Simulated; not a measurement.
The numbers below are computed, except where a source is named.
Task: Mean orbital radii <r> (bohr) of the radium ion Ra2+, [Rn], of relativity; Dirac values are averaged over j with weights 2j + 1. Spin-unpolarised spherical Kohn-Sham, PBE, point nucleus unless stated (finite: rms radius 5.7211 fm), a radial shooting solver on a logarithmic mesh with Libxc functionals. A level marked "c x" has the speed of light scaled by that factor and shares open shells by 2j + 1; other Dirac levels either fill j = l - 1/2 first or share by 2j + 1.

shell  non-rel.
3s       0.1801
3p       0.1711
3d       0.1485
4s       0.3880
4p       0.3885
4d       0.3874
4f       0.3806
5s       0.8206
5p       0.8624
5d       0.9844
6s        1.872
6p        2.116

Give the values at the level "Dirac, 2j+1 shares, finite nucleus".

Result: 
shell  Dirac, 2j+1 shares, finite nucleus  change of magnitude (%)
3s                                 0.1572                   -12.72
3p                                 0.1597                    -6.64
3d                                 0.1463                    -1.52
4s                                 0.3438                   -11.40
4p                                 0.3667                    -5.63
4d                                 0.3844                    -0.75
4f                                 0.3882                    +2.02
5s                                 0.7326                   -10.72
5p                                 0.8222                    -4.66
5d                                 0.9974                    +1.33
6s                                  1.673                   -10.59
6p                                  2.053                    -2.97

Of two timed runs behind this, the shorter took 0.14 s of wall time and the longer 0.18 s, on one thread (processor not recorded).
